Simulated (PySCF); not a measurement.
Intended: CH6MgOSi, singlet, geometry from GFN2-xTB (such geometries of metal compounds can be far from the true shape), PySCF with CASSCF(2,4)/6-31G.

PySCF was given this input:
```python
from pyscf import gto, scf, mcscf
import numpy

mol = gto.M(
    atom='''
Mg   -0.00728371   -0.00369632   -0.01023785
O    -0.95042790   -0.48232154   -1.33590453
C    -1.72003768   -0.87288181   -2.41765435
H    -2.48842959   -0.11971992   -2.63780652
H    -1.09488729   -0.99909048   -3.31174848
H    -2.22224480   -1.82738623   -2.21063918
Si    1.34554977    0.68283732    1.89128080
H     1.10059386   -0.14271765    3.08610304
H     1.08824922    2.07599752    2.29382979
H     2.79007560    0.59341336    1.61834664
''',
    basis='6-31g',
    verbose=3,
)

mf = scf.RHF(mol)
mf.kernel()
mc = mcscf.CASSCF(mf, 57, 2)
mc.fix_spin_(ss=0.0)
mc.kernel()
occ = numpy.linalg.eigvalsh(mc.fcisolver.make_rdm1(mc.ci, mc.ncas, mc.nelecas))[::-1]
ss = mc.fcisolver.spin_square(mc.ci, mc.ncas, mc.nelecas)[0]
print('natural occupations', occ.round(4), ' <S^2>', round(ss, 4))
```

What the program printed (banner, timings and long lists left out):

```
converged SCF energy = -604.66753895875
Traceback (most recent call last):
  File "input.py", line 25, in <module>
  File "site-packages/pyscf/mcscf/mc1step.py", line 870, in kernel
  File "site-packages/pyscf/mcscf/casci.py", line 878, in check_sanity
AssertionError
```

**Question.** Find the mistake and give the fix.

**Answer.** The active space reaches past the basis. The run stops with an error: `AssertionError`. Mend: 4 orbitals.
```diff
 mf.kernel()
-mc = mcscf.CASSCF(mf, 57, 2)
+mc = mcscf.CASSCF(mf, 4, 2)
 mc.fix_spin_(ss=0.0)
```
The mended run converges to -604.67841 Eh.
